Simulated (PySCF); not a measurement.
Species: 3-bromothiophene, C4H3BrS.
Numbering: `[Br:1][c:2]1[cH:3][cH:4][s:5][cH:6]1`

Cartesian coordinates in Å at the PBE0-D3(BJ)/def2-SVP level; atoms count from 1:
```xyz
9
C4H3BrS angstrom
Br     1.6081   -0.3165    2.2213
C      0.6100   -0.0085    0.6638
C     -0.6244   -0.6665    0.3922
C     -1.1505   -0.2671   -0.8062
S     -0.1569    0.8925   -1.5911
C      0.9922    0.8686   -0.3168
H     -1.0851   -1.3958    1.0580
H     -2.0778   -0.5975   -1.2724
H      1.8845    1.4908   -0.3488
```

Probes without a nucleus sit at each ring's centroid and 1 Å off its mean plane on both sides; NICS is minus the shielding there, NICSzz its component along the normal. Level: GIAO PBE0/pcSseg-1 (PySCF, non-relativistic, gas phase) on the PBE0-D3(BJ)/def2-SVP geometry, one conformer. Spin–orbit coupling is left out although an atom past zinc is present.

Ring bond lengths (Å), with Mayer bond orders in brackets: C2–C3 1.425 (1.21), C3–C4 1.368 (1.56), C4–S5 1.717 (1.19), S5–C6 1.716 (1.17), C6–C2 1.370 (1.52).

Problem. Give the NICS values of each ring in ppm.

Solution. 
```tsv
ring	type	NICS(0)	NICS(1), two faces	NICS(1)zz, two faces	rms pucker (Å)	centre to ring atoms, mean (Å)
C2–C3–C4–S5–C6	5-membered ring with S; formal bonds all aromatic	-13.2	-11.3 / -11.3	-26.2 / -26.2	0.00	1.29
```

Problem. What do they say, and how far can they be read as aromaticity?

Solution. 
- C2–C3–C4–S5–C6: mean NICS(1)zz -26.2 ppm, shielded. The ring is flat and has no four-coordinate atom; by the NICS criterion it is aromatic.

Problem. And the bond-length index? Use HOMA with the parameters of Krygowski (1993).

Solution. 
- C2–C3–C4–S5–C6: HOMA 0.83; the largest term is that of C2–C3, α(R − Ropt)² = 0.35. The geometric and the magnetic index point the same way.

Problem. At the second NICS(1) probe listed for ring C2–C3–C4–S5–C6, 1 Å off the ring, what do the in-plane components average?

Solution. The isotropic value is a third of the trace: (3 × -11.3 − (-26.2))/2 = -3.9 ppm.

Problem. Give the inner angles of the rings and the Hirshfeld charges of the ring atoms.

Solution. 
- C2–C3–C4–S5–C6: C2 113.6° (-0.031 e), C3 111.4° (-0.079 e), C4 112.0° (-0.078 e), S5 92.2° (+0.120 e), C6 110.7° (-0.096 e); sum 540.0° against 540° for a flat convex ring.

Run time: the PBE0/pcSseg-1 NMR shielding run behind this (9 atoms in its input) took 21 s of wall time on one thread of Intel Xeon at 2.3 GHz, with a peak memory of 0.88 GiB. The host was shared with other jobs.
